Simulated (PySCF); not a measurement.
Delta-SCF ions had no search for a lower state. Excitations are Tamm–Dancoff values on a coarser integration grid. The basis has no diffuse functions, so Rydberg states are missing or too high.

Z-matrix (Å, degrees):
```
C
C 1 1.3582
H 2 1.0953 1 123.37
C 1 1.4370 2 128.39 3 0.00
C 4 1.3842 1 127.03 2 179.94
H 5 1.0915 4 122.54 1 0.00
C 5 1.4164 6 124.14 4 179.99
C 7 1.3721 5 112.37 6 -180.00
H 8 1.0894 7 127.97 5 180.00
H 7 1.0904 8 123.39 9 -0.01
C 2 1.4802 3 119.44 1 -179.98
C 11 1.3511 2 118.59 3 179.97
H 12 1.0900 11 123.12 2 -180.00
H 11 1.0954 12 122.86 13 -0.01
S 8 1.7148 9 119.99 7 180.00
Si 12 1.8444 13 132.21 11 -179.99
F 16 1.6157 12 115.57 13 61.09
F 16 1.6157 17 104.25 1 -123.60
```
Charge 0, multiplicity 1.

### Question
Predict the hole reorganisation energy (four-point), vertical electron affinity (Delta-SCF), electron reorganisation energy (four-point), S1 oscillator strength, vertical ionisation energy (Delta-SCF), S1–T1 gap (TDA), total energy and HOMO–LUMO gap from ωB97X-D3(BJ)/def2-TZVP // PBE0-D3(BJ)/def2-SVP (PySCF 2.14.0).

### Answer

hole reorganisation energy (four-point): 50.7 kJ/mol
vertical electron affinity (Delta-SCF): 0.85 eV
electron reorganisation energy (four-point): 0.577 eV
S1 oscillator strength: 0.396
vertical ionisation energy (Delta-SCF): 7.94 eV
S1–T1 gap (TDA): 1.66 eV
total energy: -1196.3566 Ha
HOMO–LUMO gap: 7.78 eV
